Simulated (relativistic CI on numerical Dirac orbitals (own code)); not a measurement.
**Line list: Electric-dipole lines, At XXXV**

Calculated at this level of theory: Dirac-Coulomb-Breit CI, KLI orbitals optimised for each configuration, QED by a radiative potential, unscaled Slater integrals (own radial code, finite nucleus).

Configuration list (outside the closed core [Ar] 3d10): 4s2 4p6 4d10 4f5, 4s2 4p6 4d9 4f6, 4s2 4p6 4d10 4f4 5s, 4s2 4p6 4d10 4f4 5p, 4s2 4p6 4d10 4f3 5s2, 4s2 4p5 4d10 4f6, 4s2 4p6 4d10 4f3 5s 5p, 4s2 4p6 4d10 4f4 5d, 4s2 4p6 4d10 4f3 5p2, 4s 4p6 4d10 4f6, 4s2 4p6 4d10 4f3 5s 5d, 4s2 4p6 4d10 4f4 6p, 4p6 4d10 4f7. Levels of other configurations are missing.

| λ vac (Å) | Lower | Upper | A (s⁻¹) | log gf | S velocity/length |
| --- | --- | --- | --- | --- | --- |
| 44.834 | 4s2 4p6 4d10 4f5 6H°_5/2 [1] | 4s2 4p6 4d9 4f6 6G_7/2 [399] | 1.85e+09 | -2.35 | 0.75 |
| 44.939 | 4s2 4p6 4d10 4f5 6H°_5/2 [1] | 4s2 4p6 4d9 4f6 6G_5/2 [394] | 8.51e+08 | -2.81 | 0.47 |
| 44.991 | 4s2 4p6 4d10 4f5 6H°_5/2 [1] | 4s2 4p6 4d9 4f6 4G_5/2 [391] | 1.09e+09 | -2.70 | 1.16 |
| 45.907 | 4s2 4p6 4d10 4f5 6H°_5/2 [3] | 4s2 4p6 4d9 4f6 6G_7/2 [399] | 2.56e+09 | -2.19 | 0.68 |
| 46.088 | 4s2 4p6 4d10 4f5 6F°_3/2 [4] | 4s2 4p6 4d9 4f6 6G_3/2 [396] | 1.89e+09 | -2.62 | 0.79 |
| 46.112 | 4s2 4p6 4d10 4f5 6F°_3/2 [4] | 4s2 4p6 4d9 4f6 6G_5/2 [394] | 1.82e+09 | -2.46 | 0.78 |
| 46.161 | 4s2 4p6 4d10 4f5 6H°_7/2 [2] | 4s2 4p6 4d9 4f6 4I_9/2 [377] | 5.53e+08 | -2.75 | 0.89 |
| 46.174 | 4s2 4p6 4d10 4f5 6H°_9/2 [6] | 4s2 4p6 4d9 4f6 6G_7/2 [399] | 1.19e+09 | -2.52 | 0.50 |
| 46.299 | 4s2 4p6 4d10 4f5 6H°_7/2 [2] | 4s2 4p6 4d9 4f6 8G_5/2 [370] | 1.24e+09 | -2.62 | 0.58 |
| 46.385 | 4s2 4p6 4d10 4f5 6H°_5/2 [1] | 4s2 4p6 4d9 4f6 6F_3/2 [332] | 2.70e+09 | -2.46 | 0.45 |
| 46.455 | 4s2 4p6 4d10 4f5 2L°_15/2 [7] | 4s2 4p6 4d9 4f6 6L_13/2 [400] | 1.62e+09 | -2.13 | 0.58 |
| 46.580 | 4s2 4p6 4d10 4f5 6H°_5/2 [3] | 4s2 4p6 4d9 4f6 8G_5/2 [370] | 1.73e+09 | -2.47 | 0.69 |
| 46.625 | 4s2 4p6 4d10 4f5 6F°_7/2 [9] | 4s2 4p6 4d9 4f6 4G_9/2 [397] | 2.27e+09 | -2.13 | 0.79 |
| 46.677 | 4s2 4p6 4d10 4f5 6F°_3/2 [4] | 4s2 4p6 4d9 4f6 8G_5/2 [370] | 1.55e+09 | -2.52 | 0.55 |
| 46.942 | 4s2 4p6 4d10 4f5 6H°_7/2 [2] | 4s2 4p6 4d9 4f6 8D_5/2 [345] | 8.37e+08 | -2.78 | 0.29 |
| 47.125 | 4s2 4p6 4d10 4f5 6F°_3/2 [4] | 4s2 4p6 4d9 4f6 6F_1/2 [352] | 2.90e+09 | -2.71 | 0.38 |
| 47.241 | 4s2 4p6 4d10 4f5 6H°_9/2 [6] | 4s2 4p6 4d9 4f6 8D_7/2 [357] | 1.19e+09 | -2.50 | 0.34 |
| 47.282 | 4s2 4p6 4d10 4f5 6H°_13/2 [10] | 4s2 4p6 4d9 4f6 6G_11/2 [374] | 9.92e+08 | -2.40 | 0.35 |
| 47.328 | 4s2 4p6 4d10 4f5 6H°_11/2 [8] | 4s2 4p6 4d9 4f6 6G_9/2 [366] | 1.14e+09 | -2.42 | 0.32 |
| 48.030 | 4s2 4p6 4d10 4f5 6H°_15/2 [14] | 4s2 4p6 4d9 4f6 6G_13/2 [373] | 1.31e+09 | -2.20 | 0.39 |

Terms are leading LS components. Brackets give the number of a level in order of energy, since labels repeat. The list gives strong lines, with weight on those to low levels, among the lowest 400 of 9793 levels, so that lines to higher ones, which can be the strongest, are missing. Levels whose partners in the same complex of configurations lie outside the list can be far off, and so can their lines. Rates are taken at the computed energies, electric ones in the length gauge. A velocity-to-length ratio far from 1 marks an uncertain rate.

At this charge energies of transitions that change n are usually good to better than 1 %, and those within a shell (Δn = 0) to a few per cent. Terms inside the open d or f shell come out 10 to 20 % too wide with unscaled integrals.

LS names give the leading component of a level, which can be under half, so a name can repeat, a term be missing and a line seem to break the LS rules.

Time and hardware: the calculation behind this took 9 s of wall time on one thread (processor not recorded).
